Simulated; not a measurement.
**Molecular dynamics of BBrFH3O**

Input:

```yaml
crystal:
  periodic: [false, false, false]
  atoms:
    - { symbol: B, position_ang: [0.027974, 0.080762, 0.162342] }
    - { symbol: O, position_ang: [-0.075312, -0.098465, 1.607463] }
    - { symbol: H, position_ang: [-1.008085, -0.302158, 1.844005] }
    - { symbol: H, position_ang: [1.115388, -0.083472, -0.344156] }
    - { symbol: F, position_ang: [-1.09703, -0.180158, -0.485274] }
    - { symbol: Br, position_ang: [0.126159, 2.458758, 0.621748] }
    - { symbol: H, position_ang: [0.046605, 1.180435, 1.668672] }
basis:
  gaussian: { orbitals: def2-SVP }
hamiltonian:
  xc: lda
md:
  timestep: 0.5
  n_steps: 200
  ensemble: nve
  temperature: 100.0
  initial_velocities: maxwell_boltzmann
  seed: 10854
```

Command:

```bash
$ dft run input.yaml --threads 2 --pin off --max-ram 3072MiB --backend cpu --events-out ev --progress --plain --runs-dir out
```

It starts at the highest image of a converged band, a first-order saddle point between two minima.

Output, in part (one step line in 7, the closing report, with atoms numbered from 0):

```
md step     0: t =     0.00 fs  T =   100.0 K  F+E_penalty+E_count = -75388.22439786 eV  E_kin = 0.064630 eV  conserved = -75388.15976786 eV  (27 SCF iters)
md step     7: t =     3.50 fs  T =    40.9 K  F+E_penalty+E_count = -75388.18578643 eV  E_kin = 0.026451 eV  conserved = -75388.15933539 eV  (30 SCF iters)
md step    14: t =     7.00 fs  T =    48.1 K  F+E_penalty+E_count = -75388.19063502 eV  E_kin = 0.031070 eV  conserved = -75388.15956503 eV  (30 SCF iters)
md step    21: t =    10.50 fs  T =    50.3 K  F+E_penalty+E_count = -75388.19199174 eV  E_kin = 0.032534 eV  conserved = -75388.15945805 eV  (29 SCF iters)
md step    28: t =    14.00 fs  T =    62.3 K  F+E_penalty+E_count = -75388.19988831 eV  E_kin = 0.040292 eV  conserved = -75388.15959632 eV  (30 SCF iters)
md step    35: t =    17.50 fs  T =    40.6 K  F+E_penalty+E_count = -75388.18581881 eV  E_kin = 0.026245 eV  conserved = -75388.15957411 eV  (28 SCF iters)
md step    42: t =    21.00 fs  T =    30.4 K  F+E_penalty+E_count = -75388.17904555 eV  E_kin = 0.019654 eV  conserved = -75388.15939189 eV  (29 SCF iters)
md step    49: t =    24.50 fs  T =    80.1 K  F+E_penalty+E_count = -75388.21142113 eV  E_kin = 0.051764 eV  conserved = -75388.15965713 eV  (28 SCF iters)
md step    56: t =    28.00 fs  T =    49.3 K  F+E_penalty+E_count = -75388.19119463 eV  E_kin = 0.031872 eV  conserved = -75388.15932312 eV  (26 SCF iters)
md step    63: t =    31.50 fs  T =    98.2 K  F+E_penalty+E_count = -75388.22313816 eV  E_kin = 0.063468 eV  conserved = -75388.15967000 eV  (29 SCF iters)
md step    70: t =    35.00 fs  T =   112.6 K  F+E_penalty+E_count = -75388.23214497 eV  E_kin = 0.072764 eV  conserved = -75388.15938096 eV  (29 SCF iters)
md step    77: t =    38.50 fs  T =   185.1 K  F+E_penalty+E_count = -75388.27930728 eV  E_kin = 0.119608 eV  conserved = -75388.15969977 eV  (28 SCF iters)
md step    84: t =    42.00 fs  T =   185.6 K  F+E_penalty+E_count = -75388.27934820 eV  E_kin = 0.119921 eV  conserved = -75388.15942721 eV  (29 SCF iters)
md step    91: t =    45.50 fs  T =   236.3 K  F+E_penalty+E_count = -75388.31221622 eV  E_kin = 0.152717 eV  conserved = -75388.15949902 eV  (28 SCF iters)
md step    98: t =    49.00 fs  T =   307.0 K  F+E_penalty+E_count = -75388.35797069 eV  E_kin = 0.198401 eV  conserved = -75388.15956950 eV  (28 SCF iters)
md step   105: t =    52.50 fs  T =   334.8 K  F+E_penalty+E_count = -75388.37588772 eV  E_kin = 0.216402 eV  conserved = -75388.15948586 eV  (29 SCF iters)
md step   112: t =    56.00 fs  T =   382.5 K  F+E_penalty+E_count = -75388.40689860 eV  E_kin = 0.247231 eV  conserved = -75388.15966763 eV  (27 SCF iters)
md step   119: t =    59.50 fs  T =   394.2 K  F+E_penalty+E_count = -75388.41414822 eV  E_kin = 0.254772 eV  conserved = -75388.15937601 eV  (27 SCF iters)
md step   126: t =    63.00 fs  T =   464.3 K  F+E_penalty+E_count = -75388.45982153 eV  E_kin = 0.300086 eV  conserved = -75388.15973574 eV  (28 SCF iters)
md step   133: t =    66.50 fs  T =   434.8 K  F+E_penalty+E_count = -75388.44033618 eV  E_kin = 0.281041 eV  conserved = -75388.15929531 eV  (26 SCF iters)
md step   140: t =    70.00 fs  T =   497.2 K  F+E_penalty+E_count = -75388.48105195 eV  E_kin = 0.321322 eV  conserved = -75388.15972968 eV  (27 SCF iters)
md step   147: t =    73.50 fs  T =   465.2 K  F+E_penalty+E_count = -75388.46001101 eV  E_kin = 0.300646 eV  conserved = -75388.15936484 eV  (28 SCF iters)
md step   154: t =    77.00 fs  T =   493.8 K  F+E_penalty+E_count = -75388.47881462 eV  E_kin = 0.319134 eV  conserved = -75388.15968034 eV  (28 SCF iters)
md step   161: t =    80.50 fs  T =   479.8 K  F+E_penalty+E_count = -75388.46953323 eV  E_kin = 0.310108 eV  conserved = -75388.15942515 eV  (28 SCF iters)
md step   168: t =    84.00 fs  T =   509.7 K  F+E_penalty+E_count = -75388.48901420 eV  E_kin = 0.329395 eV  conserved = -75388.15961928 eV  (28 SCF iters)
md step   175: t =    87.50 fs  T =   471.2 K  F+E_penalty+E_count = -75388.46404142 eV  E_kin = 0.304562 eV  conserved = -75388.15947927 eV  (28 SCF iters)
md step   182: t =    91.00 fs  T =   454.9 K  F+E_penalty+E_count = -75388.45347398 eV  E_kin = 0.294017 eV  conserved = -75388.15945744 eV  (28 SCF iters)
md step   189: t =    94.50 fs  T =   488.0 K  F+E_penalty+E_count = -75388.47512365 eV  E_kin = 0.315414 eV  conserved = -75388.15970944 eV  (29 SCF iters)
md step   196: t =    98.00 fs  T =   440.0 K  F+E_penalty+E_count = -75388.44375848 eV  E_kin = 0.284364 eV  conserved = -75388.15939419 eV  (29 SCF iters)
md step   200: t =   100.00 fs  T =   428.4 K  F+E_penalty+E_count = -75388.43624348 eV  E_kin = 0.276843 eV  conserved = -75388.15940020 eV  (26 SCF iters)
Total energy: -75388.43627274 eV, -2770.4739329056 hartree
Atom 0 at    -0.046188    -0.656434     0.229420 Å, force     0.735442    -0.080964     1.089622 eV/Å
Atom 1 at    -0.162755    -0.671166     1.595657 Å, force     0.398413    -0.049037    -0.943912 eV/Å
Atom 2 at    -1.071757    -0.467400     1.894662 Å, force    -0.046673     0.080338    -0.053812 eV/Å
Atom 3 at     1.056464    -0.943493    -0.291979 Å, force    -0.741246     0.181100     0.308717 eV/Å
Atom 4 at    -1.094576    -0.322996    -0.481502 Å, force    -0.325105    -0.029624    -0.461009 eV/Å
Atom 5 at     0.146176     2.714711     0.617596 Å, force    -0.152094     0.353108    -0.225826 eV/Å
Atom 6 at     0.719427     1.604267     1.291864 Å, force     0.131265    -0.454920     0.286220 eV/Å
Dipole moment:    -0.149973    -0.125917     0.242950 e Å
```

The run went to its last step. The conserved energy stayed within 0.069 meV per atom of its start (net change 0.053 meV per atom), so the integration is sound. The kinetic energy rose, since the run started high on the potential surface and went downhill. It ends in pieces (BFH2O + BrH), so much of that is their flight and rotation, not heat. A run of 0.1 ps of so small a system gives no equilibrium averages. The orbitals stay closed-shell, which can raise the energy where a bond breaks towards radicals; this wasn't checked here.

Between its relaxed ends the band would form B1–Br6, O2–H7 and break Br6–H7. These pairs go: B1–Br6 2.42 → 3.40 Å, O2–H7 1.29 → 2.46 Å, Br6–H7 1.65 → 1.42 Å. In the last frame they stand as before the step (other bonds may differ from the relaxed reactants and products). It ends as BFH2O + BrH. Pairs count as bonded within 1.25 times the sum of covalent radii (0.12 Å more for H–H).

Last frame:

```xyz
7
Properties=species:S:1:pos:R:3
B -0.046 -0.656 0.229
O -0.163 -0.671 1.596
H -1.072 -0.467 1.895
H 1.056 -0.944 -0.292
F -1.095 -0.323 -0.481
Br 0.146 2.715 0.618
H 0.719 1.604 1.292
```

The run took 87 s on 2 threads of Intel(R) Xeon(R) 6975P-C (Granite Rapids), with other jobs on the host, peak memory 0.14 GiB.
